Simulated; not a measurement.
The numbers below are computed, except where a source is named.
All-electron atom: S I in [Ne] 3s2 3p4 (the NIST ground configuration). Level of theory: non-relativistic Kohn-Sham, Wu-Cohen GGA, spin-unpolarised, spherical densities, point nucleus (a radial shooting solver on a logarithmic mesh with Libxc functionals).

Radial electron density D(r) = 4 pi r^2 rho(r):

| r (bohr) | D(r) (e/bohr) |
|---|---|
| 0.006565 | 1.172 |
| 0.008412 | 1.814 |
| 0.01078 | 2.761 |
| 0.0137 | 4.064 |
| 0.01756 | 5.901 |
| 0.0225 | 8.278 |
| 0.02884 | 11.12 |
| 0.03666 | 14.03 |
| 0.04698 | 16.67 |
| 0.0602 | 18.18 |
| 0.07653 | 17.98 |
| 0.09807 | 16.06 |
| 0.1257 | 13.47 |
| 0.161 | 12.08 |
| 0.2047 | 13.12 |
| 0.2624 | 15.90 |
| 0.3362 | 17.64 |
| 0.4308 | 15.79 |
| 0.5477 | 10.93 |
| 0.7018 | 5.751 |
| 0.8994 | 3.189 |
| 1.153 | 3.148 |
| 1.465 | 3.545 |
| 1.878 | 3.044 |
| 2.406 | 1.865 |
| 3.059 | 0.8373 |
| 3.919 | 0.2575 |
| 5.023 | 0.05583 |
| 6.436 | 0.007660 |

D(r) has 3 maxima, at r = 0.0663, 0.339, 1.48 bohr, and minima at 0.165, 1.01 bohr, inside which lie 2.19, 10.35 electrons.

Timing: the calculation behind this took 0.06 s of wall time on one thread (processor not recorded).
